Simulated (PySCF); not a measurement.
C3H6BNO, SMILES CB1CN=CO1.

The structure is a stationary point at ωB97X-D3(BJ)/def2-SVP. The structure was generated by enumeration, and PubChem lists no compound with its InChIKey, so it may never have been made. The values are those of a single conformer.

Two levels are set side by side: TDDFT-PBE/def2-SVPD (PySCF) and TDDFT-M06-2X/def2-SVPD (PySCF). Vertical, same geometry. The lowest singlet is HOMO→LUMO 98 % with PBE and HOMO→LUMO+1 77 %, HOMO→LUMO+3 13 % with the other functional; states are paired by order. Differences are taken from unrounded values.

| quantity | TDDFT-M06-2X |
|---|---|
| lowest singlet excitation (eV) | 5.59 |
| lowest triplet excitation (TDA) (eV) | 5.06 |
| first bright state (f over 0.05) (eV) | 6.97 |
| its oscillator strength | 0.09 |

Task: What does TDDFT-PBE give, and how far is it from TDDFT-M06-2X? (An estimate is asked for; the answer gives what the named calculation found.)

Result: 
| quantity | TDDFT-PBE | TDDFT-PBE minus TDDFT-M06-2X |
|---|---|---|
| lowest singlet excitation (eV) | 4.88 | -0.71 |
| lowest triplet excitation (TDA) (eV) | 4.44 | -0.62 |
| first bright state (f over 0.05) (eV) | 6.01 | -0.96 |
| its oscillator strength | 0.06 | -0.03 |

A lower first singlet is the usual sign of a functional without exact exchange. Differences between two approximate levels are no errors against the true value.

Rough cost on one machine, each run with all the roots and properties that it gave: TDDFT-M06-2X against TDDFT-PBE about 20 times.
